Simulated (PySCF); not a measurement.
A compound of formula C16H12BN has these computed shifts in ppm, with the number of atoms in brackets (GIAO KT3/pcSseg-1, gas phase, PySCF SCF with an in-house response code, fitting set def2-universal-JFIT, grid level 2, non-relativistic, geometry: GFN2-xTB; 11B against isolated BF3·OEt2; 13C, 1H against isolated TMS; 15N against isolated NH3).

1H: 9.71 (1), 9.13 (1), 8.91 (1), 8.50 (1), 8.43 (1), 8.28 (1), 8.14 (1), 7.78 (1), 7.76 (1), 7.47 (1), 7.28 (1), 7.23 (1)
13C: 141.2 (1), 134.8 (1), 129.8 (1), 128.2 (1), 126.6 (1), 124.9 (1), 124.4 (1), 123.6 (1), 123.5 (1), 123.1 (1), 123.0 (1), 122.8 (1), 119.7 (1), 119.4 (1), 118.3 (1), 108.9 (1)
15N: 179.3 (1)
11B: 13.1 (1)

**Question.** Which structure gave them?

**Answer.** C1=CNB2C=c3cc4ccccc4cc3=CC2=C1. Other isomers were not compared.

The KT3/pcSseg-1 NMR shielding run behind this (30 atoms in its input) needed 28 s on one thread of Arm Neoverse V2, with a peak memory of 0.6 GiB. The host was shared, so the time is rough.
